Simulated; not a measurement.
Results of a calculation; reference values are marked as such.
Code: a radial shooting solver on a logarithmic mesh with Libxc functionals. Model: scalar-relativistic Kohn-Sham, PBE, spin-polarised, spherical densities, finite nucleus; open shells are filled with parallel spins first (spin-orbit coupling, left out, can overturn this in heavy ions); Fermi nuclear charge, rms radius of each element as measured or else 0.836 A^(1/3) + 0.57 fm. Response by self-consistent Sternheimer equations with the Hartree and adiabatic LDA kernel, the relativistic mass of each level held fixed and spin-orbit coupling left out. For heavy and open-shell atoms this level of theory can miss by tens of per cent. Rank Ag2+, O3+, Zn, Th3+, Fr, At3+ (NIST ground configurations) by static dipole polarisability, largest first.

Answer. Fr 327.1, Zn 37.93, Th3+ 14.05, At3+ 11.18, Ag2+ 6.280, O3+ 1.313 bohr^3.

Cost: 6 timed runs behind this took 0.27 to 2.4 s of wall time each (median 1.7 s), on one thread (processor not recorded).
